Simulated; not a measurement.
All-electron atom: Mc in [Rn] 5f14 6d10 7s2 7p3 (a chosen configuration; the ground configuration is not known). Calculated with a radial shooting solver on a logarithmic mesh with Libxc functionals: scalar-relativistic Kohn-Sham, r2SCAN, spin-polarised, spherical densities, finite nucleus; open shells are filled with parallel spins first (spin-orbit coupling, left out, can overturn this in heavy ions); meta-GGA in the generalised Kohn-Sham scheme; Fermi nuclear charge, rms radius 6.1 fm (estimated from 0.836 A^(1/3) + 0.57 fm).

Local quantities along the radius. ELF = 1/(1 + alpha^2) is the electron localisation function; alpha = (tau - tau_W)/tau_unif compares the Pauli kinetic energy density with that of the uniform gas (summed over spins); 4 pi r^2 rho is in e/bohr. tau is taken from the large components.

r (bohr)	ELF	alpha	4 pi r^2 rho
0.0005125	1.000	0.01012	42.16
0.0006014	1.000	0.01138	49.72
0.0007058	1.000	0.01290	58.31
0.0008282	1.000	0.01476	67.98
0.0009719	1.000	0.01706	78.74
0.001141	1.000	0.01996	90.56
0.001338	0.999	0.02365	103.3
0.001571	0.999	0.02846	116.8
0.001843	0.999	0.03483	130.7
0.002163	0.998	0.04346	144.4
0.002538	0.997	0.05544	157.5
0.002979	0.995	0.07251	169.0
0.003496	0.991	0.09750	178.1
0.004102	0.982	0.1351	184.0
0.004814	0.964	0.1931	185.9
0.005649	0.925	0.2841	183.5
0.00663	0.846	0.4270	177.3
0.00778	0.707	0.6432	168.4
0.00913	0.533	0.9362	159.3
0.01071	0.393	1.244	153.2
0.01257	0.334	1.414	153.5
0.01475	0.363	1.326	162.9
0.01731	0.471	1.061	181.6
0.02032	0.612	0.7964	206.1
0.02384	0.718	0.6269	229.4
0.02798	0.758	0.5651	242.8
0.03284	0.725	0.6163	240.1
0.03853	0.603	0.8109	222.7
0.04522	0.432	1.146	201.4
0.05307	0.347	1.373	191.8
0.06227	0.416	1.185	203.3
0.07367	0.588	0.8366	229.3
0.08645	0.689	0.6718	243.8
0.1014	0.657	0.7218	229.8
0.119	0.486	1.028	194.8
0.1397	0.343	1.383	168.9
0.1639	0.423	1.168	172.5
0.1924	0.621	0.7813	189.5
0.2258	0.702	0.6523	184.2
0.2649	0.610	0.7989	145.4
0.3109	0.372	1.300	100.5
0.3649	0.305	1.509	79.71
0.4282	0.516	0.9679	81.17
0.5025	0.650	0.7338	81.42
0.5897	0.606	0.8062	68.86
0.692	0.489	1.023	50.95
0.812	0.430	1.150	37.10
0.9529	0.483	1.034	28.56
1.118	0.555	0.8946	22.31
1.312	0.565	0.8781	16.62
1.54	0.524	0.9526	11.61
1.807	0.480	1.042	7.699
2.121	0.467	1.068	4.952
2.489	0.505	0.9892	3.141
2.921	0.576	0.8573	1.977
3.427	0.627	0.7707	1.211
4.022	0.613	0.7941	0.6920
4.72	0.512	0.9761	0.3492
5.539	0.325	1.442	0.1480
6.5	0.131	2.572	0.05040
7.628	0.032	5.491	0.01339
8.951	0.005	14.26	0.002694
10.5	0.000	45.79	0.0003973

On this mesh the ELF has minima near r = 0.013, 0.053, 0.14, 0.36, 0.81, 2.1 bohr, which separate the shells, and maxima near 0.028 (0.76), 0.086 (0.69), 0.23 (0.70), 0.50 (0.65), 1.3 (0.56), 3.4 (0.63).

The calculation behind this took 0.44 s of wall time on one thread (processor not recorded).
